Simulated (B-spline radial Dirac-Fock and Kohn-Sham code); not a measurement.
## Ra²⁺: non-radiative channels of the M2 vacancy

System: radium as Ra²⁺ in the configuration 1s2 2s2 2p6 3s2 3p6 3d10 4s2 4p6 4d10 4f14 5s2 5p6 5d10 6s2 6p6, inside a Watson sphere of charge -2 and radius 2.2 Å (a model of the Madelung potential; inside it an electron's potential energy is raised by 13.1 eV).

Calculated with a radial finite-basis atomic code, using one-electron (LDA, Dirac) transition rates at Dirac-Fock energies. Kinetic energies are configuration averages from the vacuum level; the two-hole energies are estimated from single-hole states.

```tsv
transition	kinetic energy (eV)	width (meV)	share (%)
M2-M4N2	119.7	821	5.8
M2-M5N2	261.8	917	6.5
M2-M4N3	302.2	648	4.6
M2-M3N6	359.5	485	3.4
M2-M3N7	368.6	413	2.9
M2-M4N4	546.6	284	2.0
M2-M4N5	579.2	403	2.9
M2-M4N6	902.5	2580	18.3
M2-M4N7	909.1	4040	28.6
M2-N2N5	2771.9	232	1.6
```

Coster-Kronig rates are the weakest part of this model and often come out 1.5 to 2.5 times too large. The listed channels hold 77 % of the non-radiative rate. Summed by principal shells, of 14.1 eV in all: MMN 80.4 %, MNN 9.0 %, MMO 7.1 %, MNO 2.1 %, MMP 0.9 %, MNP 0.2 %.
